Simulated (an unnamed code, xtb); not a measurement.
# Two structures of AlFH4InN

Structure a is a singlet given by its coordinates and structure b is a singlet given by its coordinates. Both are isolated molecules in the gas phase, relaxed with B3LYP-D3(BJ)/def2-SVP.

a (Å):

```tsv
atom	x (Å)	y (Å)	z (Å)
Al	-1.2491	-1.2816	-0.2369
F	-1.6356	-2.9115	-0.2220
In	-1.5827	-0.2855	2.4052
N	0.3324	-0.9078	0.6292
H	-1.7913	-0.3273	-1.3639
H	0.9167	-0.1058	0.3952
H	0.9289	-1.6486	0.9978
H	-0.5362	0.2180	3.7882
```

Close contacts (Å): Al1–F2 1.68, Al1–In3 2.84, Al1–N4 1.84, In3–N4 2.68, Al1–H5 1.57, In3–H8 1.81, N4–H6 1.02, N4–H7 1.02.

b (Å):

```xyz
8

Al   -0.0538   -0.3110    0.4314
F    -0.3342   -0.8507   -1.2566
In    1.4402    0.2154   -2.2675
N    -1.3812    0.7221    1.0394
H    -1.8676    1.4626    0.5447
H    -1.7637    0.6324    1.9756
H     1.3023    0.5895   -0.1612
H     0.4730   -1.4898    1.3527
```

Close contacts (Å): Al1–F2 1.79, Al1–In3 3.13, Al1–N4 1.79, F2–In3 2.30, Al1–H7 1.73, Al1–H8 1.59, In3–H7 2.14, N4–H5 1.01, N4–H6 1.02.

**Question.** Estimate E(b) − E(a) at the level CCSD(T)/def2-SVP + ΔMP2/def2-TZVPP.

**Answer.** Calculated at CCSD(T)/def2-SVP + ΔMP2/def2-TZVPP: E(b) − E(a) = −18.3 kcal/mol, so structure b lies lower.

The same difference at several levels:

| level | geometry | E(b) − E(a) (kcal/mol) | departure from the last row (kcal/mol) | job, with rough time for the two |
| --- | --- | --- | --- | --- |
| B3LYP-D3(BJ)/def2-SVP | B3LYP-D3(BJ)/def2-SVP | −19.2 | −0.9 | optimisation, 1.7 min |
| HF/def2-SVP | B3LYP-D3(BJ)/def2-SVP | −21.0 | −2.7 | part of the CCSD(T) run |
| MP2/def2-SVP | B3LYP-D3(BJ)/def2-SVP | −17.9 | +0.4 | part of the CCSD(T) run |
| CCSD(T)/def2-SVP | B3LYP-D3(BJ)/def2-SVP | −18.5 | −0.2 | single point |
| CCSD(T)/def2-SVP + ΔMP2/def2-TZVPP | B3LYP-D3(BJ)/def2-SVP | −18.3 |  | single point, 24 s |

The levels shown agree on the order. The largest departure from CCSD(T)/def2-SVP + ΔMP2/def2-TZVPP is that of HF/def2-SVP, 2.7 kcal/mol. Levels run at GFN2-xTB geometries aren't shown. The last row adds to CCSD(T) the change of the MP2 difference between the two basis sets, here +0.2 kcal/mol.

With harmonic frequencies from B3LYP-D3(BJ)/def2-SVP (ideal gas, rigid rotor, one conformer each, 298.15 K, 1 atm): the zero-point term adds +0.6 kcal/mol; ΔH is −17.8 and ΔG −18.0 kcal/mol.

The correlated steps freeze 11 core orbitals; the filled d shell of In is correlated, in a basis made for valence electrons. Atoms past krypton carry core potentials in the def2 sets and no spin–orbit term is included. Run with the unnamed code; the last row on 1 thread of Intel(R) Xeon(R) 6975P-C (Granite Rapids) on a shared host.

12 timed runs behind this (inputs of 8 atoms), on one thread of Intel Xeon 6975P-C (Granite Rapids). The machines were shared, and the unnamed code was a development build.
